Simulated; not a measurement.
Values are calculated unless marked as measured or tabulated.
Effect of the nuclear size on neutral tennessine, [Rn] 5f14 6d10 7s2 7p5. Code: a radial shooting solver on a logarithmic mesh with Libxc functionals. Model: Dirac Kohn-Sham, LDA (Slater exchange, Perdew-Wang correlation), spin-unpolarised, spherical densities, finite nucleus; open shells fill j = l - 1/2 first; Fermi nuclear charge, rms radius 6.13 fm. The rms radius is varied about that value; shifts are against it.

rms radius (fm)  total energy shift (eV)  density at nucleus (e/bohr^3)  1s1/2 shift (meV)  2s1/2 shift (meV)  6s1/2 shift (meV)  6p1/2 shift (meV)  7s1/2 shift (meV)  7p1/2 shift (meV)  7p3/2 shift (meV)
5.185                              -1310                       6.58e+07            -453000            -103000               -585               -106              -94.8              -10.2               4.17
5.8347                              -409                      5.815e+07            -141000             -32000               -182              -32.9              -29.4              -3.20               1.30
6.1289                                 0                      5.524e+07              0.000              0.000              0.000              0.000              0.000              0.000              0.000
6.5211                               543                      5.176e+07             188000              42600                241               44.0               39.1               4.27              -1.73
6.8153                               950                      4.942e+07             328000              74400                422               77.0               68.2               7.48              -3.03

Slopes of the eigenvalues against <r^2> in GHz/fm^2, as finite differences over the two radii next to the reference (eigenvalue slopes, not the field-shift constants of lines): 1s1/2 9370000, 2s1/2 2130000, 6s1/2 12100, 6p1/2 2190, 7s1/2 1950, 7p1/2 213, 7p3/2 -86.4.

Time and hardware: 5 timed runs behind this needed 0.16 to 0.17 s of wall time each (median 0.16 s), on one thread (processor not recorded).
